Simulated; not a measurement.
Reactions of C2H8B2O, SMILES `BCCBO`.

Program: an electronic-structure code. Geometries: PBE0-D4/def2-TZVP. ΔE: electronic, gas phase. CCSD(T)/CBS is the MP2 limit (def2-TZVPP, def2-QZVPP) plus CCSD(T) − MP2 in def2-TZVPP, frozen cores. This one scheme is used for every species. DFT in def2-TZVPP. For As, Br outer-core shells are correlated without core-valence functions, which leaves a few kJ/mol of doubt a bond. Scalar relativity is left out up to krypton. One conformer a species, not always the lowest. Close contacts that the SMILES don't draw, and that count in the energies: O···B 1.68 Å in `BCO`.

```csv
reaction,HF/CBS(def2) (eV),B2PLYP (eV),PBE-D4 (eV),PBE0-D4 (eV)
`BCCBO` + `N=C(N)F` → `BNC(=N)F` + `CCBO`,-1.32,-1.34,-1.28,-1.28
`BCCBO` + `[SiH3]S` → `OBS` + `BCC[SiH3]`,0.01,-0.13,-0.17,-0.14
`BCCBO` + `[SiH3][Al]([SiH3])[SiH3]` → `O[BH][Al]([SiH3])[SiH3]` + `BCC[SiH3]`,0.60,0.53,0.57,0.59
`BCCBO` + HBr → `OBCBr` + `BC`,-0.11,-0.12,-0.09,-0.06
`BCCBO` + arsine → `B[AsH2]` + `CCBO`,-0.23,-0.27,-0.28,-0.27
`BCCBO` + `C=N` → `BN=C` + `CCBO`,-1.15,-1.36,-1.46,-1.37
`BCCBO` + H₂O → `BCO` + `CBO`,0.57,0.33,0.25,0.34
`BCCBO` + `N=CO` → `BN=CO` + `CCBO`,-1.05,-1.21,-1.26,-1.19
`BCCBO` + `CN[SiH2][SiH3]` → `BN(C)[SiH2][SiH3]` + `CCBO`,-1.48,-1.61,-1.60,-1.58
`BCCBO` + `OB[SiH3]` → `BOB[SiH3]` + `CCBO`,-1.33,-1.18,-1.03,-1.08
```

(1) Give the CCSD(T)/CBS values in the same order. (Best estimate.)

Largest T1 diagnostic: 0.016, for `BN=C`.

Answers

(1) Computed: -1.32, -0.13, 0.52, -0.07, -0.28, -1.24, 0.44, -1.11, -1.62, -1.15 eV.

Wall-clock times of runs on species here (2 to 15 atoms): PBE-D4/def2-TZVPP single point (25 runs), 0.25 to 6.5 s each; PBE0-D4/def2-TZVP vibrational analysis (22 runs), 0.8 s to 4.5 min each. They ran on 2 to 4 threads of various AMD EPYC and Arm Neoverse processors (where recorded). Some hosts were shared, and the program was a development build.
